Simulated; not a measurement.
Basis sets compared for Ni(3-Meacac)2 (C12H18NiO4). Total charge 0; triplet. Geometry PBE-D4/def2-SVP. The program on 2 threads of AMD EPYC 7R13 on a shared host and a share (18 GiB) of an NVIDIA H100 80GB HBM3; times are rough, and most runs start from earlier orbitals.

Cartesian coordinates in Å:
```
Ni -0.0361 0.0223 -0.0328
O 0.4842 1.2180 -1.4229
C 1.2284 2.2615 -1.3417
C 1.4368 2.9792 -2.6633
C 1.8278 2.7473 -0.1448
C 2.6905 3.9910 -0.1572
C 1.6246 2.0800 1.0992
C 2.2711 2.6356 2.3515
O 0.9296 1.0168 1.2773
H 1.0727 4.0262 -2.6224
H 2.5098 3.0153 -2.9430
H 0.8808 2.4366 -3.4485
H 3.7153 3.7941 0.2247
H 2.2705 4.8008 0.4784
H 2.8054 4.4107 -1.1719
H 1.9957 2.0020 3.2133
H 1.9457 3.6789 2.5442
H 3.3765 2.6619 2.2559
O -1.8736 -0.3486 0.3120
C -2.4637 -1.4883 0.3552
C -3.9472 -1.4073 0.6683
C -1.8310 -2.7456 0.1384
C -2.6199 -4.0354 0.2112
C -0.4376 -2.8232 -0.1556
C 0.1960 -4.1801 -0.3847
O 0.3677 -1.8292 -0.2489
H -4.5615 -1.8338 -0.1512
H -4.2007 -1.9648 1.5932
H -4.2193 -0.3453 0.8041
H -2.2324 -4.7212 0.9956
H -2.5861 -4.6026 -0.7440
H -3.6860 -3.8616 0.4397
H 1.2718 -4.0467 -0.5969
H -0.2821 -4.7090 -1.2351
H 0.0764 -4.8357 0.5027
```

Single mean-field runs in def2-TZVP are fitted with def2-universal-jkfit. At PBE0-D4/def2-TZVP a singlet of charge 0 lies 0.09 eV below the triplet, each at its own geometry.

| level | functions | energy (Eh) | HOMO (eV) | LUMO (eV) | wall time |
| --- | --- | --- | --- | --- | --- |
| PBE-D4/def2-SVP | 345 | -2275.5570 | -4.08 | -2.90 | 3.8 s |
| PBE0-D4/def2-SVP | 345 | -2275.6050 | -6.08 | -1.02 | 6.5 s |

(1) Estimate the rows for PBE-D4/def2-TZVP (with forces), PBE0-D4/def2-TZVP (with forces).

## Answers

(1) 
| level | functions | energy (Eh) | HOMO (eV) | LUMO (eV) | wall time |
| --- | --- | --- | --- | --- | --- |
| PBE-D4/def2-TZVP (with forces) | 649 | -2276.6172 | -4.39 | -3.14 | 5.5 s |
| PBE0-D4/def2-TZVP (with forces) | 649 | -2276.6471 | -6.16 | -1.18 | 14 s |
